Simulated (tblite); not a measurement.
Parent: `[O:1]=[CH:2]/[CH:3]=[C:4](\[F:5])[SiH3:6]` with O1–C2–C3–C4 180°, C3H5FOSi.

Structures optimised with GFN2-xTB, isolated species. One conformer each, not checked by frequencies here.

```csv
coordinate of the parent,value
O1=C2,1.205 Å
C2–C3,1.461 Å
C3=C4,1.337 Å
C4–F5,1.350 Å
C4–Si6,1.904 Å
O1–C2–C3,124.4°
C2–C3–C4,124.6°
C3–C4–F5,118.7°
C3–C4–Si6,128.1°
F5–C4–Si6,113.2°
```

Task: In one relative the bonds that all share with the parent change as follows (parent's numbers): O1–C2 +0.013, C2–C3 -0.023, C3–C4 +0.005, C4–F5 -0.019, C4–Si6 +0.009 Å. Which is it?
A. `[CH3:1][O:2][CH2:3][SiH2:4]/[C:5]([F:6])=[CH:7]\[CH:8]=[O:9]` with C1–O2–C3–Si4 178°, O2–C3–Si4–C5 -66°, C3–Si4–C5–F6 -104°, C5–C7–C8–O9 -179°
B. `[O:1]=[CH:2]/[CH:3]=[C:4](/[F:5])[SiH2:6][CH2:7][F:8]` with O1–C2–C3–C4 0°, C3–C4–Si6–C7 72°, C4–Si6–C7–F8 54°
C. `[CH2:1]=[CH:2][CH2:3][SiH2:4]/[C:5]([F:6])=[CH:7]/[CH:8]=[O:9]` with C1–C2–C3–Si4 -102°, C2–C3–Si4–C5 63°, C3–Si4–C5–F6 79°, C5–C7–C8–O9 180°

Result: B. The changes in all of them (Å):

```
               SMILES   O1–C2   C2–C3   C3–C4   C4–F5  C4–Si6
C=CC[SiH2]/C(F)=C/C=O  +0.001  -0.001   0.000   0.000   0.000
  O=C/C=C(/F)[SiH2]CF  +0.013  -0.023  +0.005  -0.019  +0.009
 COC[SiH2]/C(F)=C\C=O   0.000  -0.006  -0.001  +0.002  +0.005
```

Atoms are paired thus: C=CC[SiH2]/C(F)=C/C=O: O1 = O9, C2 = C8, C3 = C7, C4 = C5, F5 = F6, Si6 = Si4; O=C/C=C(/F)[SiH2]CF: O1 = O1, C2 = C2, C3 = C3, C4 = C4, F5 = F5, Si6 = Si6; COC[SiH2]/C(F)=C\C=O: O1 = O9, C2 = C8, C3 = C7, C4 = C5, F5 = F6, Si6 = Si4.

These are computed values.

Time and hardware: 4 timed runs behind this (GFN2-xTB geometry optimisation; inputs of 11 to 18 atoms) needed 0.28 to 1.1 s of wall time each, on one thread of Arm Neoverse N1. The hosts were shared with other jobs.
